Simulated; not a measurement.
The numbers below are computed, except where a source is named.
Rf I, 104 electrons, occupied as [Rn] 5f14 6d2 7s2.

Code: a radial shooting solver on a logarithmic mesh with Libxc functionals. Model: scalar-relativistic Kohn-Sham, exchange-only LDA, spin-polarised, spherical densities, finite nucleus; open shells are filled with parallel spins first (spin-orbit coupling, left out, can overturn this in heavy ions); Fermi nuclear charge, rms radius 5.95 fm (estimated from 0.836 A^(1/3) + 0.57 fm).

Energy parts (hartree):
| part | energy |
|---|---|
| total | -38431.3559 |
| kinetic | 48057.2277 |
| electron-nucleus | -99950.9689 |
| Hartree | 14025.5683 |
| exchange | -563.1829 |

Orbitals (lengths in bohr, moments of r in powers of bohr):
| orbital | occ. | eigenvalue (hartree) | <r^4> | <r^2> | <1/r> | <r> |
|---|---|---|---|---|---|---|
| 1s down | 1 | -5789.101 | 9.885e-08 | 0.0001814 | 156.1 | 0.01125 |
| 1s up | 1 | -5789.100 | 9.885e-08 | 0.0001814 | 156.1 | 0.01125 |
| 2s up | 1 | -1137.592 | 0.00001265 | 0.002663 | 36.89 | 0.04715 |
| 2s down | 1 | -1137.591 | 0.00001265 | 0.002663 | 36.89 | 0.04715 |
| 2p up | 3 | -896.8588 | 0.00001339 | 0.002578 | 28.35 | 0.04577 |
| 2p down | 3 | -896.8581 | 0.00001339 | 0.002578 | 28.35 | 0.04577 |
| 3s up | 1 | -298.0446 | 0.0004458 | 0.01715 | 13.39 | 0.1222 |
| 3s down | 1 | -298.0445 | 0.0004458 | 0.01715 | 13.39 | 0.1222 |
| 3p up | 3 | -232.9933 | 0.0005954 | 0.01950 | 11.04 | 0.1295 |
| 3p down | 3 | -232.9932 | 0.0005954 | 0.01950 | 11.04 | 0.1295 |
| 3d up | 5 | -186.9637 | 0.0004700 | 0.01646 | 10.07 | 0.1187 |
| 3d down | 5 | -186.9634 | 0.0004700 | 0.01646 | 10.07 | 0.1187 |
| 4s up | 1 | -81.13907 | 0.008510 | 0.07728 | 5.873 | 0.2617 |
| 4s down | 1 | -81.13856 | 0.008510 | 0.07728 | 5.873 | 0.2617 |
| 4p up | 3 | -60.00684 | 0.01278 | 0.09400 | 4.960 | 0.2878 |
| 4p down | 3 | -60.00633 | 0.01278 | 0.09400 | 4.960 | 0.2878 |
| 4d up | 5 | -42.47653 | 0.01560 | 0.1014 | 4.464 | 0.2971 |
| 4d down | 5 | -42.47592 | 0.01560 | 0.1014 | 4.464 | 0.2971 |
| 4f up | 7 | -25.19914 | 0.01514 | 0.09413 | 4.122 | 0.2851 |
| 4f down | 7 | -25.19865 | 0.01514 | 0.09412 | 4.122 | 0.2851 |
| 5s up | 1 | -19.19396 | 0.1322 | 0.3081 | 2.749 | 0.5249 |
| 5s down | 1 | -19.19300 | 0.1322 | 0.3081 | 2.749 | 0.5249 |
| 5p up | 3 | -12.30388 | 0.2310 | 0.4036 | 2.306 | 0.5996 |
| 5p down | 3 | -12.30313 | 0.2310 | 0.4036 | 2.306 | 0.5996 |
| 5d up | 5 | -6.17041 | 0.4326 | 0.5378 | 1.944 | 0.6882 |
| 5d down | 5 | -6.16941 | 0.4318 | 0.5375 | 1.945 | 0.6881 |
| 6s up | 1 | -2.79987 | 3.073 | 1.460 | 1.170 | 1.143 |
| 6s down | 1 | -2.78790 | 3.029 | 1.452 | 1.174 | 1.140 |
| 6p up | 3 | -1.20099 | 9.033 | 2.432 | 0.8837 | 1.467 |
| 6p down | 3 | -1.17481 | 8.743 | 2.396 | 0.8905 | 1.457 |
| 5f up | 7 | -0.59697 | 2.451 | 1.087 | 1.402 | 0.9473 |
| 5f down | 7 | -0.58996 | 2.329 | 1.069 | 1.408 | 0.9411 |
| 7s up | 1 | -0.20624 | 237.3 | 12.18 | 0.3832 | 3.273 |
| 7s down | 1 | -0.16000 | 285.6 | 13.11 | 0.3727 | 3.380 |
| 6d up | 2 | -0.06812 | 240.3 | 10.22 | 0.4625 | 2.868 |
| 6d down | 0 | -0.02431 | 470.1 | 12.62 | 0.4457 | 3.099 |

The highest occupied level is 6d up at -1.854 eV. The electron density at the nucleus is 1.941e+07 e/bohr^3 (large components only). Spin moment in Bohr magnetons: 2. The density falls to 0.001 e/bohr^3 at r = 5.01 bohr. Summed over all electrons, <r^2> = 90.03 bohr^2, which gives a Langevin (diamagnetic) susceptibility term of -71.3 x 10^-6 cm^3/mol.

Run time: the run behind this needed 2.8 s of wall time on one thread (processor not recorded).
